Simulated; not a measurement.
System: AlPOH6, charge 0, singlet. AlPOH6 (SMILES P.[AlH2][OH]).
B3LYP-D3(BJ)/def2-TZVP minimum from the program:
```
Al
O 1 1.7251
H 2 0.9577 1 121.86
H 1 1.5831 2 115.51 3 160.55
H 1 1.5897 4 121.32 2 155.78
P 1 2.6110 4 95.84 5 103.49
H 6 1.4082 1 116.43 4 60.30
H 6 1.4092 7 98.12 1 -128.85
H 6 1.4096 7 98.27 8 -99.50
```
Charge 0, spin multiplicity 1.

Total energies in hartree. UHF or UKS for unpaired electrons; spin-orbit terms are left out. Cores are frozen in correlated methods. No relativity. For partners of very few electrons the exact lower level stands in for a higher one.

```tsv
species	HF/cc-pV(T+d)Z	CCSD(T)/cc-pV(T+d)Z	HF/cc-pV(Q+d)Z	CCSD(T)/cc-pV(Q+d)Z	CCSD(T)/cc-pV(D+d)Z	CCSDT(Q)/cc-pV(D+d)Z
1: AlPOH6 (SMILES P.[OH][AlH2])	-661.11597	-661.68493	-661.12977	-661.73408	-661.51843	-661.52042
2: Al (doublet)	-241.87908	-241.93131	-241.88044	-241.93374	-241.92191	-241.92229
3: H (doublet)	-0.49981	-0.49981	-0.49995	-0.49995	-0.49928	-0.49928
4: O (triplet)	-74.81176	-74.97396	-74.81729	-74.99357	-74.90995	-74.91013
5: P (quartet)	-340.71631	-340.82157	-340.71872	-340.82830	-340.79336	-340.79376
```

### Question
Work out the atomisation energy (electronic, to ground-state atoms) in kJ/mol: take Hartree-Fock from cc-pV(Q+d)Z, extrapolate the CCSD(T) correlation energy as X^-3 (X = 3, 4), and add CCSDT(Q) - CCSD(T) in cc-pV(D+d)Z. 1 hartree = 2625.5 kJ/mol.

### Answer

Species 1: correlation (64·(-0.60431) - 27·(-0.56896))/37 = -0.63011; step -0.00199; E1 = -661.12977 + (-0.63011) + (-0.00199) = -661.76187
Species 2: correlation (64·(-0.05330) - 27·(-0.05223))/37 = -0.05408; step -0.00038; E2 = -241.88044 + (-0.05408) + (-0.00038) = -241.93490
Species 3: correlation (64·(0.00000) - 27·(0.00000))/37 = 0.00000; step +0.00000; E3 = -0.49995 + (0.00000) + (+0.00000) = -0.49995
Species 4: correlation (64·(-0.17628) - 27·(-0.16220))/37 = -0.18655; step -0.00018; E4 = -74.81729 + (-0.18655) + (-0.00018) = -75.00402
Species 5: correlation (64·(-0.10958) - 27·(-0.10526))/37 = -0.11273; step -0.00040; E5 = -340.71872 + (-0.11273) + (-0.00040) = -340.83185
-1·E1 +1·E2 +6·E3 +1·E4 +1·E5 = 0.99140 hartree = 2602.9 kJ/mol.
